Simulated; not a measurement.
Coupled-cluster diagnostics for Cu(NCMe)(NH2) (C₂H₅CuN₂).

Geometry of the singlet (PBE-D4/def2-SVP):

```
atom   x (Å)   y (Å)   z (Å)
 Cu1  -1.094  -0.397   1.298
  N2   0.014  -0.072  -0.096
  C3   0.744   0.164  -0.986
  C4   1.642   0.463  -2.085
  H5   1.571  -0.314  -2.874
  H6   2.691   0.505  -1.728
  H7   1.389   1.444  -2.537
  N8  -2.236  -0.812   2.650
  H9  -1.761  -0.891   3.562
 H10  -2.959  -0.091   2.796
```

Correlated methods freeze 13 core orbitals.

Task: Estimate the CCSD(T) correlation energy, the shares of MP2 and (T), T1 and the reference's ⟨S²⟩ for: charge 0, singlet, own geometry in def2-TZVP; and the rough time on 4 threads of Arm Neoverse V1 on a shared host.

Result: 
```json
{"state": "charge 0, singlet, own geometry", "basis": "def2-TZVP", "correlation (eV)": "-32.872", "MP2 share (%)": "100.0", "(T) share (%)": "4.5", "T1": "0.026", "⟨S²⟩ (pure)": "0.00 (0.00)", "wall time": "89 s", "remarks": "test for broken spin undecided"}
```
Customary marks for T1 are 0.02 (closed shells), 0.045 (open shells) and about 0.05 (3d metals). T1 exceeds 0.02 in 1 of 1 rows and 0.045 in 0; the higher it lies, the less the single-reference result can be trusted.
